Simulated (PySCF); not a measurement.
Family: molecular n-dopants and donors. Gas-phase values, no solvent. Each species was relaxed from one start; no search for lower structures was made at this level. Strings in code marks are SMILES.

Computed with PBE0-D3(BJ)/def2-SVP // B3LYP-D3(BJ)/def2-SVP (PySCF). All candidates: neutral, multiplicity 1. Excitations are Tamm–Dancoff values on a coarser integration grid. The basis has no diffuse functions, so Rydberg states are missing or too high.

```yaml
hole reorganisation energy (four-point): 0.371 eV
S1 excitation (TDA): 3.16 eV
brightest of the four lowest singlets (TDA): 4.49 eV
```

Task: Identify which member has these values.
A) dipyranylidene `C1=CC(=C2C=COC=C2)C=CO1`
B) TTF `C1=CSC(=C2SC=CS2)S1`
C) dihydrodimethylphenazine `CN1c2ccccc2N(C)c2ccccc21`

Result: A, dipyranylidene `C1=CC(=C2C=COC=C2)C=CO1`. The others give dihydrodimethylphenazine `CN1c2ccccc2N(C)c2ccccc21`: 0.334 eV, 3.59 eV, 4.05 eV; TTF `C1=CSC(=C2SC=CS2)S1`: 0.277 eV, 2.76 eV, 3.77 eV
